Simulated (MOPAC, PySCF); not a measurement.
C$_{2}$H$_{10}$Si$_{2}$, SMILES `CC[SiH2][SiH3]` (C–C–Si–Si torsion 60°), neutral singlet in the gas phase. 

Z-matrix (Å, degrees):
```
Si
H 1 1.4866
H 1 1.4872 2 107.63
C 1 1.8897 2 110.08 3 119.42
H 4 1.0955 1 108.40 2 58.05
H 4 1.0958 5 106.13 1 115.70
C 4 1.5354 5 110.14 6 119.13
H 7 1.0931 4 111.27 5 -59.55
H 7 1.0932 8 107.70 4 122.18
H 7 1.0932 8 107.62 9 115.54
Si 1 2.3464 2 108.86 3 -117.70
H 11 1.4840 1 111.02 2 55.54
H 11 1.4848 12 108.09 1 -122.12
H 11 1.4854 12 108.24 13 -116.54
```
Charge 0, spin multiplicity 1.

All levels are single points at this geometry (TPSSh-D3(BJ)/def2-TZVP); Pople sets use spherical d functions. Orbital energies aren't observables, and empty levels follow the basis.

TPSSh-D3(BJ)/def2-TZVP in PySCF gives gap (eV) = 7.27.

### Question
Estimate the gap (eV) from each of these levels: PBE-D3(BJ)/def2-TZVP in PySCF; B3LYP/3-21G in PySCF; PBE/6-31G* in PySCF; SVWN5/6-31G* in PySCF; HF/STO-3G in PySCF; AM1 in MOPAC; PM6 in MOPAC; PM7 in MOPAC.

### Answer

```
level                          gap (eV)
-----------------------------  --------
PBE-D3(BJ)/def2-TZVP in PySCF      6.16
B3LYP/3-21G in PySCF               8.59
PBE/6-31G* in PySCF                6.50
SVWN5/6-31G* in PySCF              6.37
HF/STO-3G in PySCF                19.46
AM1 in MOPAC                       9.65
PM6 in MOPAC                       8.71
PM7 in MOPAC                      10.81
```
